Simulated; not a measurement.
Cost and result up the ladder for InH2(nPr) (C3H9In) (13 atoms). Total charge 0; singlet. Geometry: PBE-D4/def2-SVP.

```xyz
13

C    -0.055    0.031   -0.801
C     0.101    0.113    0.727
C     0.586    1.487    1.207
In   -0.760   -1.938   -1.486
H     0.381   -3.189   -1.952
H    -2.477   -2.303   -1.527
H    -0.780    0.794   -1.156
H     0.914    0.243   -1.301
H     0.815   -0.665    1.082
H    -0.867   -0.122    1.225
H    -0.125    2.286    0.910
H     0.694    1.523    2.311
H     1.572    1.739    0.762
```

The program on 2 threads of Intel Xeon Platinum 8488C on a shared host. Times are rough, and most runs start from the orbitals of an earlier one. CAM-B3LYP-D4/def2-TZVP serves as the yardstick here, not as an exact answer. Differences are given only for rows in sets of like size (and for xTB, whose basis is part of the method), since another set adds its own error. Binding counts from free atoms at the same level (C triplet, In doublet, H doublet; other spins of the atoms weren't run), without zero-point energy or a counterpoise term.

In the def2 sets In takes a core potential; there is no spin–orbit coupling. Correlated methods freeze 7 core orbitals; core or outer-core shells of In are correlated, in sets that lack core-valence functions. The rows differ in basis, and correlated rows in double-zeta sets carry the largest basis error. Another isomer (singlet) lies 0.55 eV lower at PBE0-D4/def2-TZVP; other spin states weren't run for this one.

Correlated methods converge slowly with the basis, most of all in double-zeta sets.

```json
{"level": "PBE-D4/def2-SVP", "functions": "113", "wall time": "1.4 s", "binding energy per atom (eV)": "3.58", "difference from CAM-B3LYP-D4/def2-TZVP (eV)": "–"}
{"level": "PBE0-D4/def2-SVP", "functions": "113", "wall time": "1.5 s", "binding energy per atom (eV)": "3.56", "difference from CAM-B3LYP-D4/def2-TZVP (eV)": "–"}
{"level": "PBE-D4/def2-TZVP (with forces)", "functions": "197", "wall time": "2.8 s", "binding energy per atom (eV)": "3.56", "difference from CAM-B3LYP-D4/def2-TZVP (eV)": "0.02"}
{"level": "BLYP-D4/def2-TZVP", "functions": "197", "wall time": "2.8 s", "binding energy per atom (eV)": "3.49", "difference from CAM-B3LYP-D4/def2-TZVP (eV)": "-0.05"}
{"level": "PBE0-D4/def2-TZVP", "functions": "197", "wall time": "3 s", "binding energy per atom (eV)": "3.53", "difference from CAM-B3LYP-D4/def2-TZVP (eV)": "-0.01"}
{"level": "MP2/def2-TZVP", "functions": "197", "wall time": "3.2 s", "binding energy per atom (eV)": "3.41", "difference from CAM-B3LYP-D4/def2-TZVP (eV)": "-0.14"}
{"level": "CAM-B3LYP-D4/def2-TZVP", "functions": "197", "wall time": "3.5 s", "binding energy per atom (eV)": "3.54", "difference from CAM-B3LYP-D4/def2-TZVP (eV)": "0.00"}
{"level": "r2SCAN-D4/def2-TZVP", "functions": "197", "wall time": "3.5 s", "binding energy per atom (eV)": "3.53", "difference from CAM-B3LYP-D4/def2-TZVP (eV)": "-0.01"}
{"level": "CCSD(T)/def2-SVP", "functions": "113", "wall time": "10 s", "binding energy per atom (eV)": "3.40", "difference from CAM-B3LYP-D4/def2-TZVP (eV)": "–"}
```
